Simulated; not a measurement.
Cost and result for the atomization energy of `C[AsH][SeH]` (8 atoms, 7 bonds).

The species carries charge 0 and has multiplicity 1. Correlated methods include outer-core shells of As, Se, which these sets cover unevenly. Scalar relativity is left out up to krypton. The geometry is a stationary point of PBE0-D4/def2-TZVP. It is one conformer, not always the lowest. Program: an electronic-structure code. All runs use 4 threads of a server CPU on a shared host. Times are those of one run each, without the atoms' runs, and a repeat can differ threefold. Electronic energies, without spin–orbit coupling; frozen cores. CCSD(T)/CBS adds CCSD(T) − MP2 in def2-TZVPP to the MP2 limit, and its time is that of the two runs behind it. T1 = 0.010. With those shells the extrapolation isn't a true limit. B3LYP takes the VWN-RPA correlation (the form of Gaussian; ORCA's B3LYP/G). HSE06 is the plane-wave form, built on full-range PBE exchange.

CCSD(T)/CBS is a level of theory with its own doubt, some kJ/mol a heavy atom from the limit and from the frozen cores, so smaller differences don't rank the functionals.

```json
{"level": "BLYP-D4/def2-TZVPP", "functions": "197", "wall time": "1.4 s"}
{"level": "BHLYP-D4/def2-TZVPP", "functions": "197", "wall time": "2.1 s"}
{"level": "HSE06-D4/def2-TZVPP", "functions": "197", "wall time": "2.4 s"}
{"level": "CAM-B3LYP-D4/def2-TZVPP", "functions": "197", "wall time": "2.4 s"}
{"level": "B3LYP-D4/def2-TZVPP (with forces)", "functions": "197", "wall time": "3 s"}
{"level": "B2PLYP/def2-TZVPP", "functions": "197", "wall time": "3.4 s"}
{"level": "PBE-QIDH/def2-TZVPP", "functions": "197", "wall time": "3.5 s"}
{"level": "CCSD(T)/def2-SVP", "functions": "103", "wall time": "4.1 s"}
{"level": "ωB97X-V/def2-TZVPP", "functions": "197", "wall time": "5.5 s"}
{"level": "B97M-V/def2-TZVPP", "functions": "197", "wall time": "6.5 s"}
{"level": "MP2/def2-QZVPP", "functions": "385", "wall time": "14 s"}
{"level": "CCSD(T)/def2-TZVPP", "functions": "197", "wall time": "70 s"}
{"level": "CCSD(T)/CBS(def2)", "functions": "–", "wall time": "84 s"}
```

(1) What atomization energy does each give, and how far from CCSD(T)/CBS? (Best estimate.)

## Answers

(1) The calculation gave: 
| level | atomization (kcal/mol) | difference from CCSD(T)/CBS | per bond |
| --- | --- | --- | --- |
| BLYP-D4/def2-TZVPP | 580.8 | 1.3 | 0.2 |
| BHLYP-D4/def2-TZVPP | 565.5 | -14.0 | -2.0 |
| HSE06-D4/def2-TZVPP | 577.9 | -1.6 | -0.2 |
| CAM-B3LYP-D4/def2-TZVPP | 579.5 | 0.0 | 0.0 |
| B3LYP-D4/def2-TZVPP (with forces) | 581.6 | 2.1 | 0.3 |
| B2PLYP/def2-TZVPP | 571.2 | -8.3 | -1.2 |
| PBE-QIDH/def2-TZVPP | 571.0 | -8.5 | -1.2 |
| CCSD(T)/def2-SVP | 535.9 | -43.6 | -6.2 |
| ωB97X-V/def2-TZVPP | 583.2 | 3.7 | 0.5 |
| B97M-V/def2-TZVPP | 581.5 | 2.0 | 0.3 |
| MP2/def2-QZVPP | 570.5 | -9.0 | -1.3 |
| CCSD(T)/def2-TZVPP | 564.0 | -15.5 | -2.2 |
| CCSD(T)/CBS(def2) | 579.5 | 0.0 | 0.0 |

The D4 term adds +6.7 kcal/mol with B3LYP and +3.4 kcal/mol with PBE0; it sums over pairs of atoms, weighted by their polarisabilities, and B3LYP, whose exchange is more repulsive, gets the larger term. From r2SCAN to r2SCAN0 (25 % exact exchange), in def2-TZVPP and without D4, the atomization energy moves by −8.6 kcal/mol: exact exchange takes away binding that semilocal exchange gives to molecules. Leaving LDA and LC-ωPBE aside and taking each functional with its dispersion term where it has one, the values spread over 22.1 kcal/mol, from BHLYP-D4 to PBE-D4. LDA lies +81.9 kcal/mol from PBE without D4, its usual overbinding.

For some Ge, Se and Sn compounds the MP2-based and the directly extrapolated limit differ by 10 to 25 kJ/mol.
